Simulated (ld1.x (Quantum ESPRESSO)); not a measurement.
**beryllium (Be) ultrasoft: all-electron and pseudo phase curves**

beryllium (Be), ultrasoft, made with ld1.x (Quantum ESPRESSO) 7.5 (PBEsol, scalar-relativistic). Core none, reference 1s2 2s2 2p0. Waves: 1s (bound): rcut 0.65, rcutus 0.90 bohr; 2s (bound): rcut 0.65, rcutus 0.90 bohr; 2p (bound, empty): rcut 3.95, rcutus 4.50 bohr; 2p channel at 0.5 Ry: rcut 3.95, rcutus 4.50 bohr; 3d channel at 0.2 Ry: rcut 2.80, rcutus 3.40 bohr. Local part: all-electron potential smoothed inside 1.80 bohr (lloc = -1). Core correction: none. Augmentation charge: built from norm-conserving waves at rcut, not smoothed further.

The phase is arctan(r·u′/u) with u = r·R(r), unwrapped; energies in Ry, scanned from -10 to 5 Ry. A pole is an energy at which the radial function vanishes at the test radius. The pseudo phase is shifted by a multiple of π to meet the all-electron one at the reference energy, and phase errors are pseudo minus all-electron; the curves can meet again beyond the range given. Levels narrower than the energy grid can be missing from the lists of poles.

| channel | radius (bohr) | reference energy (Ry) | poles, all-electron | poles, pseudo | unbroken range about the reference energy with phases within 0.05 rad | phase error 1 Ry above the reference energy (rad) |
| --- | --- | --- | --- | --- | --- | --- |
| s | 4.93 | -0.41 | -0.34, 1.17, 3.61 | -0.28, 1.36, 3.96 | not even at the reference energy | +0.304 |
| p | 4.93 | -0.14 | -0.04, 1.26, 3.42 | -0.06, 0.06, 0.32, 4.77 | not even at the reference energy | -3.709 |
| d | 4.93 | 0.20 | 0.82, 2.61 | 0.78, 2.93 | not even at the reference energy | +0.015 |

A Bessel basis up to 400 Ry misses an occupied level by 0.93 Ry, so cutoffs and ghosts were not judged. Its overlap operator is not positive definite in a basis up to 400 Ry (lowest eigenvalue p -1711.36, d -5.88), so the file is unfit for use: the generalised eigenproblem breaks down once the basis is large enough, and its test numbers describe a broken file. The potential misses its own reference levels by up to 4.7 eV, so it is not fit for use.

Phases in the d channel:

```tsv
E (Ry)	all-electron	pseudo
-10.00	1.507	1.507
-9.76	1.506	1.506
-9.52	1.505	1.505
-9.28	1.505	1.504
-9.04	1.504	1.504
-8.80	1.503	1.503
-8.56	1.502	1.502
-8.32	1.501	1.501
-8.08	1.500	1.500
-7.84	1.499	1.499
-7.60	1.498	1.498
-7.36	1.497	1.496
-7.12	1.495	1.495
-6.88	1.494	1.494
-6.64	1.493	1.493
-6.40	1.491	1.491
-6.16	1.490	1.490
-5.92	1.488	1.488
-5.68	1.486	1.486
-5.44	1.485	1.484
-5.20	1.483	1.482
-4.96	1.481	1.480
-4.72	1.478	1.478
-4.48	1.476	1.476
-4.24	1.474	1.473
-4.00	1.471	1.470
-3.76	1.468	1.467
-3.52	1.464	1.464
-3.28	1.461	1.460
-3.04	1.457	1.456
-2.80	1.452	1.451
-2.56	1.447	1.446
-2.32	1.441	1.440
-2.08	1.434	1.433
-1.84	1.426	1.425
-1.60	1.416	1.415
-1.36	1.404	1.403
-1.12	1.389	1.388
-0.88	1.368	1.363
-0.64	1.339	1.333
-0.40	1.294	1.284
-0.16	1.209	1.186
0.08	0.979	0.885
0.32	-0.278	-0.678
0.56	-1.339	-1.406
0.80	-1.559	-1.580
1.04	-1.682	-1.685
1.28	-1.842	-1.808
1.52	-2.442	-2.092
1.76	-4.204	-3.461
2.00	-4.528	-4.352
2.24	-4.631	-4.543
2.48	-4.688	-4.625
2.72	-4.732	-4.677
2.96	-4.775	-4.718
3.20	-4.829	-4.760
3.44	-4.926	-4.817
3.68	-5.248	-4.944
3.92	-7.079	-5.875
4.16	-7.608	-7.552
4.40	-7.726	-7.722
4.64	-7.780	-7.781
4.88	-7.814	-7.814
```

The calculation behind this took 1.9 s (wall time) on one thread (processor not recorded).
